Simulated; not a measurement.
Reactions of C₂H₅ClZn (`C[CH](Cl)[ZnH]`).

Calculated with an electronic-structure code (gas phase, PBE0-D4/def2-TZVP geometries, no zero-point term in ΔE). CCSD(T)/CBS is the MP2 limit (def2-TZVPP, def2-QZVPP) plus CCSD(T) − MP2 in def2-TZVPP, frozen cores. This one scheme is used for every species. Double bonds are as drawn, so ΔE can hold a change between cis and trans. For Br outer-core shells are correlated without core-valence functions, which leaves a few kJ/mol of doubt a bond. Scalar relativity is left out up to krypton. One conformer a species, not always the lowest.

**Question.** Order these by ΔE at CCSD(T)/CBS, lowest first. (An estimate is asked.)
A. `C[CH](Cl)[ZnH]` + CH₃OH → `COC(C)Cl` + `[ZnH2]`
B. `C[CH](Cl)[ZnH]` + HBr → `[ZnH][Br]` + `CCCl`
C. `C[CH](Cl)[ZnH]` + `CCNC` → `C[NH][ZnH]` + `CCC(C)Cl`
D. `C[CH](Cl)[ZnH]` + `CO/C=C/O` → `C[O][ZnH]` + `CC(Cl)/C=C/O`
E. `C[CH](Cl)[ZnH]` + `OC(F)F` → `FC(F)[O][ZnH]` + `CCCl`

**Answer.** B (-45.1 kcal/mol), D (-27.6 kcal/mol), E (-25.0 kcal/mol), C (-17.9 kcal/mol), A (+4.8 kcal/mol).

Largest T1 diagnostic: 0.017, for `C[O][ZnH]`.

Wall-clock times of runs on species here: PBE0-D4/def2-TZVP vibrational analysis (11 runs), 3.5 s to 3.1 min each. They ran on 2 to 4 threads of various AMD EPYC, Arm Neoverse and Intel Xeon processors (where recorded). Some shared hosts; development build.
